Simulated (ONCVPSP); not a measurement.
## Transferability test, ONCV potential for Th (Z = 90)

```json
{"Element": "thorium", "Generator": "ONCVPSP 4.0.1", "Type": "optimised norm-conserving Vanderbilt (ONCV)", "Functional": "PBEsol", "Relativity": "non-relativistic", "Frozen core": "[Rn]", "Valence charge": "4", "Reference configuration": "6d2 7s1 7p1", "Partial waves": "7s: rc 3.50 bohr, ncon 5, nbas 9, qcut 1.7 1/bohr, 1 projector; 7p: rc 4.00 bohr, ncon 4, nbas 7, qcut 1.9 1/bohr, 1 projector; 6d: rc 4.00 bohr, ncon 3, nbas 8, qcut 4.3 1/bohr, 1 projector; f scattering state at 0.29 Ha: rc 3.70 bohr, ncon 3, nbas 5, qcut 2.9 1/bohr, 3 projectors, debl 2.1 Ha", "Local potential": "polynomial inside 3.50 bohr (lpopt 4, dvloc0 1 Ha)", "Core correction": "none"}
```

In the f channel the program set the typed energies aside and used -0.420, 1.680, 3.780 Ha.

Energies are relative to the spin-unpolarised reference configuration 6d2 7s1 7p1; without spin polarisation the order of configurations can differ from experiment.

(1) Give the all-electron excitation energy and the error of the potential for: 6d2 7s2 7p0; 6d2 7s1 7p0; 6d2 7s0 7p0; 6d3 7s1 7p0.

Levels in the configuration 6d2 7s0 7p0:

| level | all-electron (eV) | pseudo (eV) |
| --- | --- | --- |
| 6d | -15.851 | -15.803 |

## Answers

(1)

```
valence configuration  charge  ΔE all-electron (eV)  error AE − PS (meV)
          6d2 7s2 7p0       0                -2.159                 -1.9
          6d2 7s1 7p0      +1                 3.638                 -6.0
          6d2 7s0 7p0      +2                14.093                  +27
          6d3 7s1 7p0       0                -2.893                  -19
```

Time and hardware: the ONCVPSP run behind this took 5.2 s of wall time on one thread (processor not recorded).
